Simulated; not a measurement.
Species: the seaborgium ion Sg2+. Configuration: [Rn] 5f14 6d2.5 7s1 6f0.5 (fractional occupations, a model configuration).

All-electron calculation, Dirac Kohn-Sham, B86b exchange with PBE correlation, spin-unpolarised, spherical densities, finite nucleus; open shells fill j = l - 1/2 first; Fermi nuclear charge, rms radius 5.97 fm (estimated from 0.836 A^(1/3) + 0.57 fm). Program: a radial shooting solver on a logarithmic mesh with Libxc functionals.

Energy parts (hartree):
| part | energy |
|---|---|
| total | -40746.7605 |
| kinetic | 54960.8870 |
| electron-nucleus | -109806.6347 |
| Hartree | 14729.5131 |
| exchange-correlation | -630.5259 |

Orbitals (lengths in bohr, moments of r in powers of bohr; r(max) is where P^2 peaks; r(90%) holds 90 % of the orbital's charge):
| orbital | occ. | eigenvalue (hartree) | r(90%) | r(max) | <1/r> | <r^2> | small-component weight |
|---|---|---|---|---|---|---|---|
| 1s1/2 | 2 | -6069.087 | 0.0205 | 0.006081 | 162.6 | 0.0001705 | 1.79e-01 |
| 2s1/2 | 2 | -1201.486 | 0.0718 | 0.03844 | 42.72 | 0.002446 | 4.35e-02 |
| 2p1/2 | 2 | -1167.273 | 0.0611 | 0.02596 | 42.99 | 0.001613 | 4.40e-02 |
| 2p3/2 | 4 | -874.3122 | 0.0775 | 0.03692 | 26.91 | 0.002764 | 3.45e-02 |
| 3s1/2 | 2 | -317.1239 | 0.175 | 0.1098 | 15.19 | 0.01601 | 1.52e-02 |
| 3p1/2 | 2 | -300.7517 | 0.167 | 0.1004 | 15.16 | 0.01410 | 1.53e-02 |
| 3p3/2 | 4 | -230.8209 | 0.197 | 0.1218 | 10.88 | 0.02008 | 1.25e-02 |
| 3d3/2 | 4 | -205.1576 | 0.175 | 0.09254 | 10.79 | 0.01479 | 1.24e-02 |
| 3d5/2 | 6 | -192.4101 | 0.183 | 0.09793 | 10.07 | 0.01633 | 1.17e-02 |
| 4s1/2 | 2 | -87.99490 | 0.362 | 0.2431 | 6.496 | 0.07236 | 5.83e-03 |
| 4p1/2 | 2 | -80.15927 | 0.361 | 0.2377 | 6.403 | 0.07072 | 5.74e-03 |
| 4p3/2 | 4 | -60.68898 | 0.418 | 0.2774 | 4.944 | 0.09541 | 4.66e-03 |
| 4d3/2 | 4 | -48.42221 | 0.417 | 0.2635 | 4.774 | 0.09162 | 4.44e-03 |
| 4d5/2 | 6 | -45.10342 | 0.432 | 0.2741 | 4.522 | 0.09887 | 4.20e-03 |
| 4f5/2 | 6 | -28.95556 | 0.418 | 0.2262 | 4.298 | 0.08676 | 3.85e-03 |
| 4f7/2 | 8 | -28.00330 | 0.426 | 0.2307 | 4.203 | 0.09001 | 3.76e-03 |
| 5s1/2 | 2 | -21.88252 | 0.714 | 0.4890 | 2.978 | 0.2874 | 2.12e-03 |
| 5p1/2 | 2 | -18.50779 | 0.735 | 0.4958 | 2.870 | 0.3018 | 2.01e-03 |
| 5p3/2 | 4 | -13.20432 | 0.854 | 0.5726 | 2.304 | 0.4067 | 1.58e-03 |
| 5d3/2 | 4 | -8.27903 | 0.936 | 0.5984 | 2.091 | 0.4750 | 1.35e-03 |
| 5d5/2 | 6 | -7.50834 | 0.976 | 0.6214 | 1.987 | 0.5155 | 1.26e-03 |
| 6s1/2 | 2 | -4.05742 | 1.53 | 1.001 | 1.268 | 1.309 | 5.55e-04 |
| 6p1/2 | 2 | -2.96194 | 1.69 | 1.067 | 1.149 | 1.560 | 4.66e-04 |
| 6p3/2 | 4 | -2.03168 | 2.05 | 1.274 | 0.9081 | 2.292 | 3.16e-04 |
| 5f5/2 | 6 | -1.90740 | 1.31 | 0.6976 | 1.543 | 0.8580 | 8.02e-04 |
| 5f7/2 | 8 | -1.77121 | 1.35 | 0.7121 | 1.499 | 0.9079 | 7.65e-04 |
| 7s1/2 | 1 | -0.85986 | 3.74 | 2.364 | 0.4847 | 7.694 | 9.53e-05 |
| 6d3/2 | 2.5 | -0.85622 | 2.94 | 1.620 | 0.6500 | 4.404 | 1.60e-04 |
| 6d5/2 | 0 | -0.78970 | 3.11 | 1.713 | 0.6103 | 4.939 | 1.42e-04 |
| 7p1/2 | 0 | -0.62540 | 4.43 | 2.735 | 0.4103 | 10.61 | 6.91e-05 |
| 7p3/2 | 0 | -0.50630 | 5.25 | 3.286 | 0.3417 | 14.99 | 5.09e-05 |
| 7d3/2 | 0 | -0.28370 | 7.77 | 4.944 | 0.2333 | 32.86 | 2.62e-05 |
| 7d5/2 | 0 | -0.27433 | 8.03 | 5.165 | 0.2258 | 35.20 | 2.49e-05 |
| 6f5/2 | 0.5 | -0.21235 | 8.36 | 4.817 | 0.2138 | 35.42 | 1.45e-05 |
| 6f7/2 | 0 | -0.21137 | 8.41 | 4.869 | 0.2118 | 35.98 | 1.44e-05 |

The highest occupied level is 6f5/2 at -5.778 eV. The configuration is held as typed, so some empty levels lie below it. The density falls to 0.001 e/bohr^3 at r = 4.21 bohr.

The calculation behind this took 0.24 s (wall time) on one thread (processor not recorded).
